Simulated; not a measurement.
Consider the ligand exchange at the Si–F bond: `CO[SiH](F)Cl` + CH₃SH → `CO[SiH](Cl)SC` + H–F.

Gas-phase electronic energies from the program, PBE0-D4/def2-TZVP geometries. CCSD(T)/CBS adds triple-zeta CCSD(T) − MP2 to the extrapolated MP2 energy (def2 sets, frozen cores). This one scheme is used for every species. DFT in def2-TZVPP. Each species was taken in one conformer, which may not be the lowest.

```
        level  ΔE (kcal/mol)
      ωB97M-V           22.6
HF/def2-TZVPP           29.4
```

**Question.** What does CCSD(T)/CBS give? (Estimate.)

**Answer.** The program gave: +21.2 kcal/mol. The listed levels differ from it by 1.4, 8.2 kcal/mol.

Largest T1 diagnostic among the species: 0.011.

In def2-TZVPP, CCSD(T) changes the Hartree–Fock value by −7.1 kcal/mol (the triples alone add −1.3 kcal/mol) and MP2 changes it by −8.8 kcal/mol. The D4 term adds −3.5 kcal/mol with B3LYP and −2.0 kcal/mol with PBE0; it sums over pairs of atoms, weighted by their polarisabilities, and B3LYP, whose exchange is more repulsive, gets the larger term.

CCSD(T)/CBS has its own doubt, a few kJ/mol and more with outer-core shells, so smaller differences from it don't rank the levels.

B3LYP here is the variant with VWN-RPA as its local correlation; programs differ in this.

Wall-clock times of runs on species here (2 to 13 atoms): PBE0-D4/def2-TZVPP single point (4 runs), 0.15 to 1.8 s each on 2 to 4 threads, plus one NVIDIA H100 GPU for one of the runs; PBE0-D4/def2-TZVP vibrational analysis (3 runs), 1.2 to 58 s each on 2 to 4 threads. They ran on AMD EPYC 7R13 or Intel Xeon 6975P-C (where recorded). Some hosts and some GPUs were shared, and the program was a development build.
